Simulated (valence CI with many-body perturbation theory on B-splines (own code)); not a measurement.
# E1 line list for Og¹⁰⁴⁺

Calculated by relativistic CI+MBPT: four valence electrons over a frozen Dirac-Fock core [Ne], a basis of 11 s, 11 p, 10 d, 8 f, 5 g, 2 h functions for each j, with the one-electron correlation potential Σ1 (screened to all orders), the two-electron term Σ2, the three-electron term Σ3, Breit, model QED; selected single and double excitations, second order for the rest, scaled by the run's own slope (own B-spline code, finite nucleus).

The last digits are not significant, and no measured levels were compared; by estimate large intervals hold to a few tenths of a per cent, small ones and those within an open d or f shell to about a per cent. Among the levels kept, up to 900 cm⁻¹ of a level comes from second order outside the variational space, and about a tenth of that is noise between levels of different J, which matters for small intervals. The start configuration was taken from a lighter ion of the sequence.

Lines 201 to 250 of 571 in falling wavelength, among levels below 13609 eV, chosen from the strongest by gf and those to the six lowest levels. Wavelengths and rates use the calculated energies. Electric multipoles are in the length gauge, E1 and E2 with the static RPA response of the core. Weak lines are less certain than strong ones. Lines between different terms over intervals too small for the method are left out, as are lines whose strength nearly cancels. The highest levels of a list are the least certain.

Levels are named by their leading jj configuration (3d3/2^4 stands for four electrons in 3d with j = 3/2), which in mixed levels can hold well under half, so a name can repeat and another be missing. Letters in brackets count levels of one name in rising energy.

```
λ vac (nm)                           Upper                           Lower   A (s⁻¹)  S (a.u.)
    0.2821  (3s 3p1/2 3p3/2 3d3/2) J=0 [a]          (3s 3p1/2^2 3p3/2) J=1  6.03e+12  6.68e-05
    0.2820   (3p1/2 3p3/2^2 3d3/2) J=3 [b]  (3s 3p1/2 3p3/2 3d3/2) J=2 [d]  2.20e+14  1.70e-02
    0.2819  (3s 3p1/2 3p3/2 3d5/2) J=3 [b]          (3s^2 3p1/2 3d5/2) J=3  3.61e+13  2.80e-03
    0.2819       (3p1/2 3p3/2^2 3d3/2) J=0  (3s 3p1/2 3p3/2 3d3/2) J=1 [b]  1.22e+14  1.34e-03
    0.2817   (3p1/2 3p3/2^2 3d3/2) J=3 [a]  (3s 3p1/2 3p3/2 3d3/2) J=3 [c]  1.40e+13  1.08e-03
    0.2816          (3s 3p1/2 3p3/2^2) J=3          (3s^2 3p1/2 3p3/2) J=2  5.06e+13  3.90e-03
    0.2816       (3p1/2 3p3/2^2 3d3/2) J=4  (3s 3p1/2 3p3/2 3d3/2) J=3 [c]  2.10e+13  2.08e-03
    0.2815           (3p1/2^2 3p3/2^2) J=2          (3s^2 3p1/2 3d3/2) J=2  6.89e+12  3.79e-04
    0.2815  (3s 3p1/2 3d3/2 3d5/2) J=2 [a]          (3s 3p1/2^2 3d5/2) J=2  3.68e+13  2.03e-03
    0.2813  (3s 3p1/2 3p3/2 3d5/2) J=4 [b]          (3s^2 3p1/2 3d5/2) J=3  1.79e+13  1.77e-03
    0.2813      (3s 3p1/2 3d3/2^2) J=2 [a]          (3s 3p1/2^2 3d3/2) J=2  1.97e+13  1.08e-03
    0.2812   (3p1/2 3p3/2^2 3d3/2) J=2 [a]  (3s 3p1/2 3p3/2 3d3/2) J=2 [b]  9.68e+13  5.31e-03
    0.2809             (3p1/2 3p3/2^3) J=1      (3s 3p1/2 3p3/2^2) J=1 [b]  2.16e+14  7.08e-03
    0.2808  (3s 3p1/2 3p3/2 3d5/2) J=2 [b]          (3s^2 3p1/2 3d5/2) J=3  4.02e+13  2.20e-03
    0.2807   (3p1/2 3p3/2^2 3d3/2) J=3 [a]  (3s 3p1/2 3p3/2 3d3/2) J=3 [b]  1.44e+13  1.10e-03
    0.2807   (3p1/2 3p3/2^2 3d3/2) J=1 [a]  (3s 3p1/2 3p3/2 3d3/2) J=2 [b]  4.75e+13  1.56e-03
    0.2806       (3p1/2 3p3/2^2 3d3/2) J=4  (3s 3p1/2 3p3/2 3d3/2) J=3 [b]  2.77e+14  2.72e-02
    0.2805   (3p1/2 3p3/2^2 3d3/2) J=1 [b]  (3s 3p1/2 3p3/2 3d3/2) J=0 [b]  1.29e+14  4.22e-03
    0.2803      (3s 3p3/2^2 3d3/2) J=1 [b]          (3s^2 3p3/2 3d3/2) J=0  5.47e+13  1.78e-03
    0.2802       (3p1/2^2 3p3/2 3d5/2) J=4          (3s 3p1/2^2 3d5/2) J=3  8.37e+13  8.19e-03
    0.2802             (3p1/2 3p3/2^3) J=2      (3s 3p1/2 3p3/2^2) J=1 [a]  2.31e+13  1.25e-03
    0.2802      (3s 3p3/2^2 3d3/2) J=1 [b]          (3s^2 3p3/2 3d3/2) J=1  3.60e+13  1.17e-03
    0.2801      (3s 3p3/2^2 3d3/2) J=1 [b]          (3s^2 3p3/2 3d3/2) J=2  1.56e+14  5.07e-03
    0.2801   (3p1/2 3p3/2^2 3d3/2) J=2 [b]  (3s 3p1/2 3p3/2 3d3/2) J=2 [c]  2.88e+13  1.56e-03
    0.2800  (3s 3p1/2 3p3/2 3d3/2) J=2 [a]          (3s 3p1/2^2 3p3/2) J=2  4.05e+12  2.19e-04
    0.2800  (3s 3p1/2 3d3/2 3d5/2) J=2 [b]          (3s 3p1/2^2 3d5/2) J=2  4.34e+13  2.35e-03
    0.2800  (3s 3p1/2 3p3/2 3d3/2) J=2 [d]          (3s^2 3p1/2 3d3/2) J=1  2.07e+14  1.12e-02
    0.2800  (3s 3p1/2 3p3/2 3d5/2) J=4 [c]          (3s^2 3p1/2 3d5/2) J=3  1.34e+14  1.31e-02
    0.2799             (3p1/2 3p3/2^3) J=2      (3s 3p1/2 3p3/2^2) J=2 [b]  2.06e+14  1.11e-02
    0.2799      (3s 3p3/2 3d3/2^2) J=1 [b]              (3s^2 3d3/2^2) J=2  1.44e+14  4.67e-03
    0.2799      (3s 3p3/2 3d3/2^2) J=2 [c]              (3s^2 3d3/2^2) J=2  2.12e+14  1.15e-02
    0.2798           (3p1/2^2 3p3/2^2) J=2          (3s 3p1/2^2 3p3/2) J=1  9.31e+13  5.04e-03
    0.2797  (3s 3p1/2 3p3/2 3d5/2) J=3 [c]          (3s^2 3p1/2 3d5/2) J=2  2.11e+14  1.59e-02
    0.2797          (3s 3p1/2 3p3/2^2) J=0          (3s^2 3p1/2 3p3/2) J=1  9.07e+13  9.80e-04
    0.2797   (3p1/2 3p3/2^2 3d3/2) J=3 [a]  (3s 3p1/2 3p3/2 3d3/2) J=2 [b]  1.84e+14  1.39e-02
    0.2797  (3s 3p1/2 3p3/2 3d3/2) J=1 [d]          (3s^2 3p1/2 3d3/2) J=1  8.95e+13  2.90e-03
    0.2796                (3s 3p3/2^3) J=2              (3s^2 3p3/2^2) J=2  2.79e+14  1.50e-02
    0.2796   (3p1/2 3p3/2^2 3d3/2) J=2 [b]  (3s 3p1/2 3p3/2 3d3/2) J=1 [c]  3.62e+13  1.96e-03
    0.2796   (3p1/2 3p3/2^2 3d3/2) J=1 [b]  (3s 3p1/2 3p3/2 3d3/2) J=2 [d]  1.31e+14  4.23e-03
    0.2795      (3s 3p3/2 3d3/2^2) J=3 [b]              (3s^2 3d3/2^2) J=2  6.89e+14  5.20e-02
    0.2795             (3p1/2 3p3/2^3) J=1      (3s 3p1/2 3p3/2^2) J=1 [a]  6.44e+13  2.08e-03
    0.2794   (3p1/2 3p3/2^2 3d3/2) J=2 [b]  (3s 3p1/2 3p3/2 3d3/2) J=3 [c]  2.08e+13  1.12e-03
    0.2794   (3p1/2 3p3/2^2 3d3/2) J=2 [c]  (3s 3p1/2 3p3/2 3d3/2) J=2 [c]  2.07e+13  1.11e-03
    0.2793      (3s 3p3/2 3d3/2^2) J=3 [a]  (3s 3p1/2 3p3/2 3d3/2) J=2 [d]  8.42e+13  6.34e-03
    0.2793      (3s 3p3/2 3d3/2^2) J=1 [c]              (3s^2 3d3/2^2) J=0  5.02e+14  1.62e-02
    0.2793  (3s 3p1/2 3p3/2 3d5/2) J=1 [b]          (3s^2 3p1/2 3d5/2) J=2  9.68e+13  3.12e-03
    0.2792  (3s 3p1/2 3p3/2 3d3/2) J=2 [b]          (3s^2 3p1/2 3d3/2) J=2  1.28e+14  6.87e-03
    0.2792   (3p1/2 3p3/2^2 3d3/2) J=2 [b]  (3s 3p1/2 3p3/2 3d3/2) J=1 [b]  1.36e+14  7.32e-03
    0.2792             (3p1/2 3p3/2^3) J=1      (3s 3p1/2 3p3/2^2) J=2 [b]  9.77e+13  3.15e-03
    0.2791  (3s 3p1/2 3p3/2 3d3/2) J=0 [b]          (3s^2 3p1/2 3d3/2) J=1  1.51e+14  1.62e-03
```

Timing: the calculation behind this took 2.1 min of wall time on one thread of Arm Neoverse V1. The host was shared with other jobs, which can slow a run.
